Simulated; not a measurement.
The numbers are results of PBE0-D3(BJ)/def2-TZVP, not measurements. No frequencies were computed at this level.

Input:
```yaml
crystal:
  periodic: [false, false, false]
  atoms:
    - { symbol: O, position_ang: [-1.616261, -0.527594, 1.428661] }
    - { symbol: Si, position_ang: [-1.744404, 0.384388, 0.079022] }
    - { symbol: Si, position_ang: [0.462543, 0.953582, -0.247377] }
    - { symbol: Si, position_ang: [1.955778, -0.810385, -0.407212] }
    - { symbol: H, position_ang: [-2.376018, -0.930673, 1.839342] }
    - { symbol: H, position_ang: [-2.351784, -0.43409, -0.982554] }
    - { symbol: H, position_ang: [-2.723632, 1.452719, 0.327687] }
    - { symbol: H, position_ang: [0.536586, 1.77504, -1.471985] }
    - { symbol: H, position_ang: [0.916699, 1.891279, 0.7968] }
    - { symbol: H, position_ang: [3.339695, -0.400975, -0.671702] }
    - { symbol: H, position_ang: [2.002977, -1.628334, 0.808091] }
    - { symbol: H, position_ang: [1.59782, -1.724957, -1.498774] }
basis:
  gaussian: { orbitals: def2-tzvp }
hamiltonian:
  xc: pbe0
  dispersion: d3bj
relax:
  max_steps: 150
```

Output:

```
Functional definition: PBE0
1307 factors; their error is unknown
mean field evaluation 1: about -25795.7855 eV, gradient 5.2e1 eV
mean field evaluation 2: about -25787.9880 eV, gradient 8.4e1 eV
mean field evaluation 4: about -25800.2416 eV, gradient 1.4e0 eV
mean field evaluation 8: about -25800.3507 eV, gradient 2.1e-1 eV
mean field evaluation 16: about -25800.3507 eV, gradient 2.0e-5 eV
mean field -25800.35073176 eV, -948.1454012863 hartree, gradient 2.0e-5 eV, S^2 0.000000; 0 other end points of the search recorded, 0 dependent functions left out
reference -25800.35077092 eV, -948.1454027255 hartree; 29, 29 occupied and 161, 161 virtual orbitals, 1307 factors
relax step   1: F+E_penalty+E_count = -25800.60325216 eV  Δ(F+E_penalty+E_count) = +0.000e0 eV  max|allowed force component| = 6.898e-1 eV/Å  Δτ_max = 0.0000 Å  (25 SCF iters, accepted)
these checks for a lower state are left out or cut short: starts, cluster_reference, orbital_swaps, neighbouring_geometries, increment
1307 factors; their error is unknown
mean field -25800.45199549 eV, -948.1491226599 hartree, gradient 2.1e-5 eV, S^2 0.000000; 0 other end points of the search recorded, 0 dependent functions left out
reference -25800.45203503 eV, -948.1491241128 hartree; 29, 29 occupied and 161, 161 virtual orbitals, 1307 factors
relax step   2: F+E_penalty+E_count = -25800.70606166 eV  Δ(F+E_penalty+E_count) = -1.028e-1 eV  max|allowed force component| = 3.406e-1 eV/Å  Δτ_max = 0.1875 Å  (28 SCF iters, accepted)
these checks for a lower state are left out or cut short: starts, cluster_reference, orbital_swaps, neighbouring_geometries, increment
1307 factors; their error is unknown
mean field -25800.49958875 eV, -948.1508716800 hartree, gradient 9.0e-6 eV, S^2 0.000000; 0 other end points of the search recorded, 0 dependent functions left out
reference -25800.49962838 eV, -948.1508731361 hartree; 29, 29 occupied and 161, 161 virtual orbitals, 1307 factors
relax step   3: F+E_penalty+E_count = -25800.75266763 eV  Δ(F+E_penalty+E_count) = -4.661e-2 eV  max|allowed force component| = 1.231e-1 eV/Å  Δτ_max = 0.0994 Å  (29 SCF iters, accepted)
these checks for a lower state are left out or cut short: starts, cluster_reference, orbital_swaps, neighbouring_geometries, increment
1307 factors; their error is unknown
mean field evaluation 32: about -25800.4014 eV, gradient 1.1e-2 eV
mean field -25800.50501411 eV, -948.1510710581 hartree, gradient 8.3e-6 eV, S^2 0.000000; 0 other end points of the search recorded, 0 dependent functions left out
reference -25800.50505362 eV, -948.1510725100 hartree; 29, 29 occupied and 161, 161 virtual orbitals, 1307 factors
relax step   4: F+E_penalty+E_count = -25800.75849690 eV  Δ(F+E_penalty+E_count) = -5.829e-3 eV  max|allowed force component| = 1.154e-1 eV/Å  Δτ_max = 0.0422 Å  (30 SCF iters, accepted)
these checks for a lower state are left out or cut short: starts, cluster_reference, orbital_swaps, neighbouring_geometries, increment
1307 factors; their error is unknown
mean field -25800.50639351 eV, -948.1511217501 hartree, gradient 8.8e-6 eV, S^2 0.000000; 0 other end points of the search recorded, 0 dependent functions left out
reference -25800.50643299 eV, -948.1511232009 hartree; 29, 29 occupied and 161, 161 virtual orbitals, 1307 factors
relax step   5: F+E_penalty+E_count = -25800.76007530 eV  Δ(F+E_penalty+E_count) = -1.578e-3 eV  max|allowed force component| = 1.130e-1 eV/Å  Δτ_max = 0.0354 Å  (28 SCF iters, accepted)
these checks for a lower state are left out or cut short: starts, cluster_reference, orbital_swaps, neighbouring_geometries, increment
1307 factors; their error is unknown
mean field -25800.50780813 eV, -948.1511737365 hartree, gradient 8.6e-6 eV, S^2 0.000000; 0 other end points of the search recorded, 0 dependent functions left out
reference -25800.50784760 eV, -948.1511751868 hartree; 29, 29 occupied and 161, 161 virtual orbitals, 1307 factors
relax step   6: F+E_penalty+E_count = -25800.76137545 eV  Δ(F+E_penalty+E_count) = -1.300e-3 eV  max|allowed force component| = 1.807e-2 eV/Å  Δτ_max = 0.0180 Å  (29 SCF iters, accepted)
these checks for a lower state are left out or cut short: starts, cluster_reference, orbital_swaps, neighbouring_geometries, increment
1307 factors; their error is unknown
mean field -25800.50728869 eV, -948.1511546474 hartree, gradient 8.6e-6 eV, S^2 0.000000; 0 other end points of the search recorded, 0 dependent functions left out
reference -25800.50732812 eV, -948.1511560966 hartree; 29, 29 occupied and 161, 161 virtual orbitals, 1307 factors
relax step   7: F+E_penalty+E_count = -25800.76177232 eV  Δ(F+E_penalty+E_count) = -3.969e-4 eV  max|allowed force component| = 1.356e-2 eV/Å  Δτ_max = 0.0468 Å  (28 SCF iters, accepted)
these checks for a lower state are left out or cut short: starts, cluster_reference, orbital_swaps, neighbouring_geometries, increment
1307 factors; their error is unknown
mean field evaluation 64: about -25800.5077 eV, gradient 8.6e-6 eV
mean field -25800.50769163 eV, -948.1511694552 hartree, gradient 8.6e-6 eV, S^2 0.000000; 0 other end points of the search recorded, 0 dependent functions left out
reference -25800.50773107 eV, -948.1511709046 hartree; 29, 29 occupied and 161, 161 virtual orbitals, 1307 factors
relax step   8: F+E_penalty+E_count = -25800.76198093 eV  Δ(F+E_penalty+E_count) = -2.086e-4 eV  max|allowed force component| = 3.051e-3 eV/Å  Δτ_max = 0.0166 Å  (29 SCF iters, accepted)
these checks for a lower state are left out or cut short: starts, cluster_reference, orbital_swaps, neighbouring_geometries, increment
1307 factors; their error is unknown
mean field -25800.50802583 eV, -948.1511817369 hartree, gradient 8.7e-6 eV, S^2 0.000000; 0 other end points of the search recorded, 0 dependent functions left out
reference -25800.50806529 eV, -948.1511831868 hartree; 29, 29 occupied and 161, 161 virtual orbitals, 1307 factors
relax step   9: F+E_penalty+E_count = -25800.76213991 eV  Δ(F+E_penalty+E_count) = -1.590e-4 eV  max|allowed force component| = 1.526e-2 eV/Å  Δτ_max = 0.0343 Å  (28 SCF iters, accepted)
these checks for a lower state are left out or cut short: starts, cluster_reference, orbital_swaps, neighbouring_geometries, increment
1307 factors; their error is unknown
mean field -25800.50801515 eV, -948.1511813443 hartree, gradient 8.6e-6 eV, S^2 0.000000; 0 other end points of the search recorded, 0 dependent functions left out
reference -25800.50805462 eV, -948.1511827947 hartree; 29, 29 occupied and 161, 161 virtual orbitals, 1307 factors
relax step  10: F+E_penalty+E_count = -25800.76210639 eV  Δ(F+E_penalty+E_count) = +3.352e-5 eV  max|allowed force component| = 2.140e-2 eV/Å  Δτ_max = 0.0380 Å  (29 SCF iters, rejected (line search))
these checks for a lower state are left out or cut short: starts, cluster_reference, orbital_swaps, neighbouring_geometries, increment
1307 factors; their error is unknown
mean field -25800.50803706 eV, -948.1511821496 hartree, gradient 8.6e-6 eV, S^2 0.000000; 0 other end points of the search recorded, 0 dependent functions left out
reference -25800.50807652 eV, -948.1511835995 hartree; 29, 29 occupied and 161, 161 virtual orbitals, 1307 factors
relax step  11: F+E_penalty+E_count = -25800.76224582 eV  Δ(F+E_penalty+E_count) = -1.059e-4 eV  max|allowed force component| = 7.475e-3 eV/Å  Δτ_max = 0.0188 Å  (29 SCF iters, accepted)
these checks for a lower state are left out or cut short: starts, cluster_reference, orbital_swaps, neighbouring_geometries, increment
1307 factors; their error is unknown
mean field -25800.50793126 eV, -948.1511782614 hartree, gradient 8.6e-6 eV, S^2 0.000000; 0 other end points of the search recorded, 0 dependent functions left out
reference -25800.50797071 eV, -948.1511797112 hartree; 29, 29 occupied and 161, 161 virtual orbitals, 1307 factors
relax step  12: F+E_penalty+E_count = -25800.76227842 eV  Δ(F+E_penalty+E_count) = -3.260e-5 eV  max|allowed force component| = 9.982e-3 eV/Å  Δτ_max = 0.0291 Å  (29 SCF iters, accepted)
1307 factors; their error is unknown
mean field evaluation 96: about -25796.1181 eV, gradient 5.1e1 eV
mean field -25800.50793126 eV, -948.1511782614 hartree, gradient 4.3e-5 eV, S^2 0.000000; 1 other end points of the search recorded, 0 dependent functions left out
reference -25800.50797071 eV, -948.1511797112 hartree; 29, 29 occupied and 161, 161 virtual orbitals, 1307 factors
Total energy: -25800.76231787 eV, -948.1605267969 hartree
Atom 0 at    -1.617923    -0.676563     1.441009 Å, force     0.000591     0.003968    -0.004305 eV/Å
Atom 1 at    -1.692747     0.332613     0.131539 Å, force    -0.007879    -0.003708     0.004726 eV/Å
Atom 2 at     0.498206     1.036497    -0.271023 Å, force    -0.000528    -0.000991     0.006725 eV/Å
Atom 3 at     1.922105    -0.814575    -0.385696 Å, force     0.003964    -0.009982    -0.008402 eV/Å
Atom 4 at    -2.440639    -1.042238     1.769221 Å, force     0.002306     0.001000    -0.004055 eV/Å
Atom 5 at    -2.223248    -0.380009    -1.068327 Å, force     0.001079     0.003931     0.006018 eV/Å
Atom 6 at    -2.609835     1.481038     0.392162 Å, force     0.003697    -0.004439    -0.002267 eV/Å
Atom 7 at     0.521394     1.775848    -1.565889 Å, force     0.003461    -0.003687     0.000132 eV/Å
Atom 8 at     0.954265     1.963903     0.801831 Å, force    -0.001844     0.002552     0.000359 eV/Å
Atom 9 at     3.303294    -0.401732    -0.757071 Å, force    -0.008217    -0.003993     0.002340 eV/Å
Atom 10 at     1.966240    -1.510168     0.927525 Å, force    -0.003189     0.009595    -0.009224 eV/Å
Atom 11 at     1.418887    -1.764613    -1.415281 Å, force     0.006558     0.005754     0.007953 eV/Å
Dipole moment:    -0.271835    -0.045533     0.042862 e Å
```

Cost: around 100 core-seconds (rough).
